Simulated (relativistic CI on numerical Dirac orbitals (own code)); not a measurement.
## Line list: Electric-dipole lines, Rg54+

Calculated at this level of theory: Dirac-Coulomb-Breit CI, orbitals from a KLI potential per configuration, model QED, unscaled Slater integrals (own radial code, finite nucleus).

Configuration list (outside the closed core [Ar] 3d10): 4s²4p⁶4d¹⁰4f¹¹, 4s²4p⁶4d⁹4f¹², 4s²4p⁶4d⁸4f¹³, 4s²4p⁶4d¹⁰4f¹⁰5s, 4s²4p⁶4d¹⁰4f⁹5s², 4s²4p⁵4d¹⁰4f¹², 4s²4p⁶4d¹⁰4f¹⁰5p, 4s²4p⁶4d¹⁰4f¹⁰5d, 4s²4p⁴4d¹⁰4f¹³, 4s4p⁶4d¹⁰4f¹², 4s²4p⁵4d⁹4f¹³, 4p⁶4d¹⁰4f¹³, 4s4p⁶4d⁹4f¹³, 4s4p⁵4d¹⁰4f¹³, 4s4p⁶4d¹⁰4f¹¹5s, 4p⁶4d¹⁰4f¹²5s. Levels of other configurations are missing.

| λ vac (Å) | Lower | Upper | A (s⁻¹) | log gf | S velocity/length |
| --- | --- | --- | --- | --- | --- |
| 23.436 | 4s²4p⁶4d¹⁰4f¹¹ ⁴I°15/2 [1] | 4s²4p⁶4d⁹4f¹² ⁴H13/2 [121] | 7.96e+12 | 0.96 | 0.88 |
| 23.526 | 4s²4p⁶4d¹⁰4f¹¹ ²H°11/2 [3] | 4s²4p⁶4d⁹4f¹² ²G9/2 [126] | 5.95e+12 | 0.69 | 0.91 |
| 23.772 | 4s²4p⁶4d¹⁰4f¹¹ ⁴I°13/2 [7] | 4s²4p⁶4d⁹4f¹² ⁴H11/2 [195] | 4.26e+12 | 0.64 | 0.89 |
| 23.800 | 4s²4p⁶4d¹⁰4f¹¹ ²G°9/2 [2] | 4s²4p⁶4d⁹4f¹² ²F7/2 [113] | 5.49e+12 | 0.57 | 0.90 |
| 23.812 | 4s²4p⁶4d¹⁰4f¹¹ ²F°7/2 [6] | 4s²4p⁶4d⁹4f¹² ²D5/2 [141] | 5.11e+12 | 0.42 | 0.95 |
| 23.883 | 4s²4p⁶4d¹⁰4f¹¹ ²D°5/2 [5] | 4s²4p⁶4d⁹4f¹² ²P3/2 [128] | 4.51e+12 | 0.19 | 0.97 |
| 24.102 | 4s²4p⁶4d¹⁰4f¹¹ ⁴G°11/2 [9] | 4s²4p⁶4d⁹4f¹² ⁴H11/2 [195] | 1.04e+12 | 0.04 | 1.03 |
| 24.133 | 4s²4p⁶4d¹⁰4f¹¹ ²F°7/2 [6] | 4s²4p⁶4d⁹4f¹² ²G9/2 [126] | 7.96e+11 | -0.16 | 1.19 |
| 24.140 | 4s²4p⁶4d¹⁰4f¹¹ ²G°9/2 [2] | 4s²4p⁶4d⁹4f¹² ²G9/2 [97] | 4.11e+12 | 0.56 | 1.00 |
| 24.230 | 4s²4p⁶4d¹⁰4f¹¹ ²F°7/2 [6] | 4s²4p⁶4d⁹4f¹² ²F7/2 [125] | 2.92e+12 | 0.31 | 1.02 |
| 24.351 | 4s²4p⁶4d¹⁰4f¹¹ ²P°3/2 [4] | 4s²4p⁶4d⁹4f¹² ²P3/2 [96] | 2.83e+12 | 0.00 | 0.99 |
| 24.506 | 4s²4p⁶4d¹⁰4f¹¹ ²H°11/2 [3] | 4s²4p⁶4d⁹4f¹² ²H11/2 [85] | 3.33e+12 | 0.56 | 0.99 |
| 24.568 | 4s²4p⁶4d¹⁰4f¹¹ ⁴I°15/2 [1] | 4s²4p⁶4d⁹4f¹² ⁴I15/2 [63] | 2.74e+12 | 0.60 | 0.98 |
| 24.615 | 4s²4p⁶4d¹⁰4f¹¹ ²L°17/2 [18] | 4s²4p⁶4d⁹4f¹² ²L17/2 [190] | 1.10e+12 | 0.25 | 0.95 |
| 24.776 | 4s²4p⁶4d¹⁰4f¹¹ ²I°13/2 [16] | 4s²4p⁶4d⁹4f¹² ²I13/2 [167] | 2.08e+12 | 0.43 | 0.96 |
| 24.780 | 4s²4p⁶4d¹⁰4f¹¹ ⁴I°13/2 [7] | 4s²4p⁶4d⁹4f¹² ²I13/2 [127] | 9.32e+11 | 0.08 | 0.98 |
| 24.864 | 4s²4p⁶4d¹⁰4f¹¹ ²H°9/2 [8] | 4s²4p⁶4d⁹4f¹² ⁴G9/2 [133] | 1.28e+12 | 0.07 | 1.00 |
| 25.102 | 4s²4p⁶4d¹⁰4f¹¹ ²P°3/2 [4] | 4s²4p⁶4d⁹4f¹² ²D5/2 [61] | 1.50e+12 | -0.07 | 1.02 |
| 25.194 | 4s²4p⁶4d¹⁰4f¹¹ ²D°5/2 [5] | 4s²4p⁶4d⁹4f¹² ²F7/2 [68] | 1.16e+12 | -0.06 | 1.06 |
| 25.313 | 4s²4p⁶4d¹⁰4f¹¹ ²G°9/2 [2] | 4s²4p⁶4d⁹4f¹² ⁴G11/2 [57] | 6.62e+11 | -0.12 | 1.10 |

Terms are leading LS components. Brackets give the number of a level in order of energy, since labels repeat. The list gives strong lines, with weight on those to low levels, among the lowest 200 of 2710 levels, so that lines to higher ones, which can be the strongest, are missing. Levels whose partners in the same complex of configurations lie outside the list can be far off, and so can their lines. Rates are taken at the computed energies, electric ones in the length gauge. A velocity-to-length ratio far from 1 marks an uncertain rate.

At this charge energies of transitions that change n are usually good to better than 1 %, and those within a shell (Δn = 0) to a few per cent.

LS names give the leading component of a level, which can be under half, so a name can repeat, a term be missing and a line seem to break the LS rules.

The calculation behind this took 1.4 s of wall time on one thread (processor not recorded).
